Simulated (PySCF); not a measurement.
# Electronic absorption of Mo(SeMe2)(CO)5

Species: Mo(SeMe2)(CO)5, C7H6MoO5Se (singlet state).
Cartesian coordinates in Å at the PBE0-D3(BJ)/def2-SVP level; atoms count from 1:
```
atom  x, y, z in Å
Mo1    0.610   -0.041   -1.123
Se2    0.421   -0.003    1.529
C3    -0.867   -1.391    1.965
C4    -0.733    1.507    1.930
H5    -1.766   -1.277    1.346
H6    -1.117   -1.333    3.033
H7    -0.389   -2.355    1.747
H8    -1.642    1.459    1.316
H9    -0.982    1.501    3.000
H10   -0.170    2.417    1.686
C11    0.757   -0.074   -3.102
O12    0.835   -0.094   -4.248
C13    2.651   -0.096   -0.967
O14    3.793   -0.123   -0.906
C15   -1.418    0.023   -1.250
O16   -2.563    0.063   -1.302
C17    0.667    1.997   -1.159
O18    0.695    3.143   -1.188
C19    0.556   -2.081   -1.104
O20    0.523   -3.226   -1.102
```

Theory: TDDFT CAM-B3LYP/def2-SVPD, vertical, gas phase, core orbitals frozen in the response, def2 core potentials past Kr (PySCF 2.14.0, density-fitted response routines). Spin–orbit coupling is left out.

| state | E (eV) | ν̃ (cm⁻¹) | f | main configurations (H = HOMO, L = LUMO) |
| --- | --- | --- | --- | --- |
| S1 | 3.41 | 27490 | 0.010 | H→L (85%), H-2→L+1 (12%) |
| S2 | 3.47 | 28000 | 0.0006 | H-2→L (80%), H-1→L (9%) |
| S3 | 3.51 | 28300 | 0.0088 | H-1→L (73%), H-2→L+2 (15%), H-2→L (9%) |
| S4 | 3.65 | 29480 | 0.0000 | H→L+1 (76%), H-1→L+2 (15%) |
| S5 | 3.79 | 30590 | 0.0001 | H-1→L+2 (79%), H→L+1 (11%) |
| S6 | 3.93 | 31730 | 0.0019 | H→L+2 (86%), H-1→L+1 (10%) |
| S7 | 4.06 | 32710 | 0.015 | H-1→L+1 (81%), H→L+2 (10%) |
| S8 | 4.18 | 33750 | 0.0027 | H→L+3 (61%), H-2→L+1 (33%) |
| S9 | 4.27 | 34410 | 0.0053 | H-1→L+3 (61%), H-2→L+2 (32%) |
| S10 | 4.41 | 35560 | 0.0000 | H-2→L+3 (99%) |

Triplets (Tamm–Dancoff): T1 3.02 eV, H→L (92%); T2 3.10 eV, H-1→L (92%); T3 3.34 eV, H-2→L (88%); T4 3.55 eV, H→L+1 (86%).

The lowest singlet lies at 3.41 eV (364 nm, ultraviolet) and is weak; its leading configuration is HOMO→LUMO (85%). The strongest level in the table is S7 at 4.06 eV (306 nm, f = 0.015). For S1 the Löwdin share of molybdenum is 52% in HOMO and at most 10% in LUMO; for S7 the Löwdin share of molybdenum is 54% in HOMO-1 and at most 14% in LUMO+1. The listed states span 1.00 eV. Weighted by f, the mean energy of these states is 3.82 eV. No computed singlet lies in the visible range (380 to 750 nm); the lowest, at 364 nm, stands 0.15 eV above its violet end (3.26 eV); a Tamm–Dancoff triplet lies at 411 nm, without intensity as long as spin–orbit coupling is left out. Singlets were solved by full linear response, triplets in the Tamm–Dancoff approximation.

The TDDFT CAM-B3LYP/def2-SVPD run behind this (20 atoms in its input) took 1.9 min of wall time on 2 threads of AMD EPYC 9B45, with a peak memory of 3.7 GiB. The host was shared with other jobs.
